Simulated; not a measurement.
The gradient vanishes at this geometry of [AlH3F]− (point group C2v).

```xyz
5

Al    -0.0369     0.0000     0.0000
F      1.7347     0.0000     0.0000
H      0.0241     1.6743     0.0000
H     -1.7459     0.0000     0.0000
H      0.0241    -1.6743     0.0000
```
Charge -1, spin multiplicity 1.

**Question.** Is this stationary point a minimum or a saddle point for PBE/def2-TZVPD, restricted? Give the evidence from the Hessian.

**Answer.** First-order saddle, 659i cm⁻¹. Modes (cm⁻¹): 659i, 566, 595, 684, 861, 994, 1357, 1548, 1570. The lowest imaginary mode moves mainly H4, H3, H5. Stepping along it and relaxing lowers the energy by 38.8 kcal/mol: the bonds are kept, in a shape that is tetrahedral (that point against this one: Al–H 1.65 against 1.68/1.71 Å; sorted bond angles differing by up to 72°), and the point group is then C3v (minimum).
